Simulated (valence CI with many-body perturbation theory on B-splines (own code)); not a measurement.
**E1 transitions of Fr V**

Computed by configuration interaction combined with many-body perturbation theory (CI+MBPT): five valence electrons over a frozen Dirac-Fock core [Xe] 4f14 5d10, radial functions for each j: 11 s, 11 p, 10 d, 8 f, 5 g, 2 h, with the one-electron correlation potential Σ1, the two-electron term Σ2, the three-electron term Σ3, Breit, model QED; selected CI, second order for the rest, scaled by the run's own slope (own B-spline code, finite nucleus).

No measured levels were compared; by estimate levels hold to about 250 cm⁻¹ or 0.2 % of their energy and the worst to 1 %, as in measured heavy ions of charge 2 to 7; those with d or f electrons hold less well. Among the levels kept, up to 2000 cm⁻¹ of a level comes from second order outside the variational space, and about a tenth of that is noise between levels of different J, which matters for small intervals. The list stops below the first excitations out of the core.

Lines 1 to 50 of 598 in falling wavelength, among levels below 38.654 eV, chosen from the strongest by gf and those to the six lowest levels. Wavelengths and rates use the calculated energies, so an error of 300 cm⁻¹ moves a line at 2384 nm by 7.2 % and its rate by three times that or more. Electric multipoles are in the length gauge, E1 and E2 with the static RPA response of the core. Weak lines are less certain than strong ones. Lines between different terms over intervals too small for the method are left out, as are lines whose strength nearly cancels. Where a level lies close to another of its J and parity, the split of strength between their lines is uncertain. The highest levels of a list are the least certain.

Levels are named by their leading jj configuration (3d3/2^4 stands for four electrons in 3d with j = 3/2), which in mixed levels can hold well under half, so a name can repeat and another be missing. Letters in brackets count levels of one name in rising energy.

```tsv
λ vac (nm)	Upper	Lower	A (s⁻¹)	S (a.u.)
2384	(6s^2 6p1/2 6p3/2 6f7/2) J=7/2	(6s^2 6p1/2 6p3/2 7d5/2) J=7/2	1.05e+05	5.61e+00
2338	(6s^2 6p1/2^2 6f7/2) J=7/2	(6s^2 6p1/2^2 7d5/2) J=5/2	1.16e+06	5.87e+01
1934	(6s^2 6p1/2 6p3/2 6f5/2) J=5/2	(6s^2 6p1/2 6p3/2 7d3/2) J=3/2	9.71e+05	2.08e+01
1808	(6s^2 6p1/2 6p3/2 6f5/2) J=3/2	(6s^2 6p1/2 6p3/2 7d3/2) J=1/2	8.58e+05	1.00e+01
1611	(6s^2 6p1/2 6p3/2 6f5/2) J=7/2	(6s^2 6p1/2 6p3/2 7d3/2) J=5/2 [a]	2.47e+06	4.09e+01
1492	(6s^2 6p1/2^2 6f5/2) J=5/2	(6s^2 6p1/2^2 7d3/2) J=3/2	4.24e+06	4.16e+01
1364	(5f7/2 6s^2 6p1/2^2) J=7/2	(6s^2 6p1/2^2 6d5/2) J=5/2	4.41e+05	4.41e+00
1293	(5f7/2 6s 6p1/2^2 6p3/2) J=7/2	(6s 6p1/2^2 6p3/2 6d5/2) J=5/2	5.36e+05	4.57e+00
1140	(6s^2 6p1/2 6p3/2 6f5/2) J=5/2	(5f5/2 6s 6p1/2^2 6p3/2) J=3/2	1.18e+06	5.20e+00
1134	(5f7/2 6s 6p1/2^2 6p3/2) J=11/2	(6s 6p1/2^2 6p3/2 6d5/2) J=9/2	1.45e+06	1.25e+01
1132	(5f5/2 6s^2 6p1/2 6p3/2) J=7/2 [b]	(6s^2 6p1/2 6p3/2 6d5/2) J=5/2 [b]	8.23e+05	4.71e+00
1114	(5f7/2 6s^2 6p1/2 6p3/2) J=9/2 [b]	(6s^2 6p1/2 6p3/2 6d5/2) J=7/2 [b]	1.14e+06	7.76e+00
1047	(6s^2 6p1/2 6p3/2 6f5/2) J=3/2	(5f5/2 6s 6p1/2^2 6p3/2) J=1/2	1.18e+06	2.67e+00
1016	(5f7/2 6s^2 6p3/2^2) J=7/2 [b]	(6s^2 6p3/2^2 7s) J=5/2	7.17e+05	2.97e+00
980.2	(5f5/2 6s^2 6p3/2^2) J=9/2	(6s^2 6p3/2^2 6d3/2) J=7/2	1.55e+06	7.20e+00
957.8	(5f5/2 6s 6p1/2^2 6p3/2) J=7/2	(6s 6p1/2^2 6p3/2 6d3/2) J=7/2	6.81e+05	2.36e+00
928.5	(5f7/2 6s^2 6p3/2^2) J=9/2	(6s^2 6p3/2^2 6d5/2) J=7/2	2.00e+06	7.90e+00
905.0	(5f7/2 6s^2 6p1/2 6p3/2) J=7/2 [a]	(6s^2 6p1/2 6p3/2 6d5/2) J=5/2 [a]	7.48e+05	2.19e+00
897.6	(5f7/2 6s 6p1/2^2 6p3/2) J=9/2	(6s 6p1/2^2 6p3/2 6d3/2) J=7/2	2.28e+06	8.12e+00
882.7	(5f7/2 6s 6p1/2^2 6p3/2) J=5/2	(6s 6p1/2^2 6p3/2 6d5/2) J=3/2	1.41e+06	2.88e+00
881.9	(6s^2 6p1/2 6p3/2 6f5/2) J=7/2	(5f5/2 6s 6p1/2^2 6p3/2) J=5/2	1.51e+06	4.09e+00
878.4	(5f5/2 6s 6p1/2^2 6p3/2) J=5/2	(6s 6p1/2^2 6p3/2 6d3/2) J=3/2 [a]	1.23e+06	2.47e+00
861.8	(5f5/2 6s^2 6p3/2^2) J=5/2 [b]	(6s^2 6p3/2^2 6d3/2) J=3/2 [b]	1.61e+06	3.05e+00
861.0	(5f5/2 6s 6p1/2^2 6p3/2) J=7/2	(6s 6p1/2^2 6p3/2 6d3/2) J=5/2	1.96e+06	4.94e+00
851.2	(5f7/2 6s^2 6p3/2^2) J=11/2	(6s^2 6p3/2^2 6d5/2) J=9/2	3.06e+06	1.12e+01
810.0	(5f5/2 6s 6p1/2^2 6p3/2) J=5/2	(6s 6p1/2^2 6p3/2 6d3/2) J=5/2	1.36e+06	2.14e+00
808.4	(5f5/2 6s 6p1/2^2 6p3/2) J=3/2	(6s 6p1/2^2 6p3/2 6d3/2) J=3/2 [a]	1.58e+06	1.64e+00
743.4	(5f7/2 6s^2 6p1/2 6p3/2) J=9/2 [a]	(6s^2 6p1/2 6p3/2 6d5/2) J=7/2 [a]	4.59e+06	9.31e+00
722.5	(5f7/2 6s^2 6p1/2 6p3/2) J=11/2	(6s^2 6p1/2 6p3/2 6d5/2) J=9/2	5.55e+06	1.24e+01
713.7	(5f5/2 6s^2 6p1/2 6p3/2) J=7/2 [a]	(6s^2 6p1/2 6p3/2 6d3/2) J=5/2 [a]	4.24e+06	6.09e+00
704.2	(5f5/2 6s^2 6p1/2 6p3/2) J=9/2	(6s^2 6p1/2 6p3/2 6d3/2) J=7/2	4.41e+06	7.61e+00
676.4	(5f5/2 6s^2 6p1/2 6p3/2) J=5/2 [a]	(6s^2 6p1/2 6p3/2 6d3/2) J=3/2 [a]	3.44e+06	3.15e+00
612.6	(6s^2 6p1/2^2 8p1/2) J=1/2	(6s^2 6p1/2^2 8s) J=1/2	9.13e+07	2.07e+01
610.7	(5f7/2 6s^2 6p3/2^2) J=7/2 [b]	(6s^2 6p3/2^2 6d5/2) J=5/2 [a]	1.88e+06	1.69e+00
583.1	(5f7/2 6s^2 6p1/2 6p3/2) J=5/2 [b]	(6s^2 6p1/2 6p3/2 6d5/2) J=3/2 [b]	3.24e+06	1.90e+00
557.0	(6s^2 6p1/2^2 8p1/2) J=1/2	(6s^2 6p1/2^2 7d3/2) J=3/2	1.28e+08	2.19e+01
553.9	(5f5/2 6s^2 6p1/2 6p3/2) J=3/2 [a]	(6s^2 6p1/2 6p3/2 6d3/2) J=1/2 [a]	7.45e+06	2.50e+00
549.1	(5f7/2 6s^2 6p1/2 6p3/2) J=7/2 [b]	(6s^2 6p1/2 6p3/2 6d5/2) J=5/2 [a]	5.21e+06	3.40e+00
536.9	(5f5/2 6s^2 6p1/2^2) J=5/2	(6s^2 6p1/2^2 6d3/2) J=3/2	1.20e+07	5.51e+00
522.1	(5f7/2 6s^2 6p1/2 6p3/2) J=5/2 [a]	(6s^2 6p1/2 6p3/2 6d5/2) J=3/2 [a]	7.70e+06	3.25e+00
486.9	(5f7/2 6s^2 6p1/2^2) J=7/2	(6s 6p1/2^2 6p3/2^2) J=5/2	8.34e+06	3.80e+00
463.1	(6s^2 6p1/2^2 8p3/2) J=3/2	(6s^2 6p1/2^2 7d5/2) J=5/2	1.76e+08	3.45e+01
434.0	(6s^2 6p1/2^2 8p3/2) J=3/2	(6s^2 6p1/2^2 8s) J=1/2	2.33e+08	3.76e+01
416.6	(6s^2 6p1/2^2 8d3/2) J=3/2	(6s^2 6p1/2^2 8p3/2) J=3/2	4.06e+07	5.79e+00
412.5	(6s^2 6p1/2 6p3/2 7d3/2) J=5/2 [b]	(6s^2 6p1/2^2 8p3/2) J=3/2	3.72e+07	7.74e+00
405.3	(6s^2 6p1/2^2 8p3/2) J=3/2	(6s^2 6p1/2^2 7d3/2) J=3/2	2.47e+07	3.25e+00
390.4	(5g7/2 6s^2 6p1/2^2) J=7/2	(6s^2 6p1/2^2 6f7/2) J=7/2	9.83e+06	2.31e+00
390.1	(5g9/2 6s^2 6p1/2^2) J=9/2	(6s^2 6p1/2^2 6f7/2) J=7/2	2.80e+08	8.19e+01
380.7	(5g7/2 6s^2 6p1/2^2) J=7/2	(6s^2 6p1/2^2 6f5/2) J=5/2	2.97e+08	6.48e+01
362.7	(5g9/2 6s^2 6p1/2^2) J=9/2	(5f7/2 6s^2 6p3/2^2) J=7/2 [b]	1.36e+07	3.21e+00
```

Cost: the calculation behind this took 12 min on one thread of Intel Xeon at 2.3 GHz. The host was shared with other jobs, which can slow a run.
